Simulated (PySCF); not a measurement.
Removing the step error of a finite difference

System: C₃H₈AlF (SMILES CC[CH2][AlH][F]), singlet, at a GFN2-xTB geometry (such geometries of metal compounds can be far from the true shape), atoms displaced at random by about 0.03 Å a coordinate. Level: PBE/6-31G, gradient in PySCF. Sums are taken with unrounded values, so a last digit can differ.

Central differences of the energy along y of atom 10 gave a gradient component of -0.007793 Eh/bohr at step 0.05 and -0.007470 Eh/bohr at step 0.2 (atomic units).

Extrapolate to zero step.

The leading error of a symmetric difference goes as h², so A(h) = A0 + c h². Then c = (-0.007470 - (-0.007793))/(0.2² - 0.05²) = 0.00860 (atomic units) and A0 = -0.007793 - c × 0.05² = -0.007814 Eh/bohr. The analytic value from the same program and level (with grid response) is -0.007814 Eh/bohr: the smaller step missed it by 0.000021, the extrapolation by 0.000000.
